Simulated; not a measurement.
The numbers below are computed, except where a source is named.
Species: the platinum ion Pt4+. Configuration: [Xe] 4f14 5d6 (the NIST ground configuration). Level of theory: scalar-relativistic Kohn-Sham, PBE, spin-polarised, spherical densities, finite nucleus; open shells are filled with parallel spins first (spin-orbit coupling, left out, can overturn this in heavy ions); Fermi nuclear charge, rms radius 5.427 fm (a radial shooting solver on a logarithmic mesh with Libxc functionals).

Normalised radial functions P(r) = r R(r), r in bohr:

r,6s down
0.002428,0.0589
0.003265,0.0693
0.004389,0.0789
0.005901,0.0856
0.007934,0.0862
0.01058,0.0768
0.01423,0.0523
0.01913,0.0096
0.02572,-0.0482
0.03457,-0.1063
0.04648,-0.1347
0.0625,-0.0970
0.08403,0.0181
0.113,0.1532
0.1507,0.1833
0.2026,0.0238
0.2724,-0.2149
0.3662,-0.2454
0.4923,0.0521
0.6619,0.3845
0.8899,0.3366
1.196,-0.1372
1.609,-0.6470
2.146,-0.7970
2.885,-0.5594
3.878,-0.2230
5.214,-0.0454
7.01,-0.0040

6s down (empty): eigenvalue -42.122 eV, 5 radial nodes at r = 0.0202, 0.0809, 0.209, 0.473, 1.11 bohr, <r> = 2.24 bohr, 90 % of the charge inside 3.17 bohr.

The calculation behind this needed 0.39 s of wall time on one thread (processor not recorded).
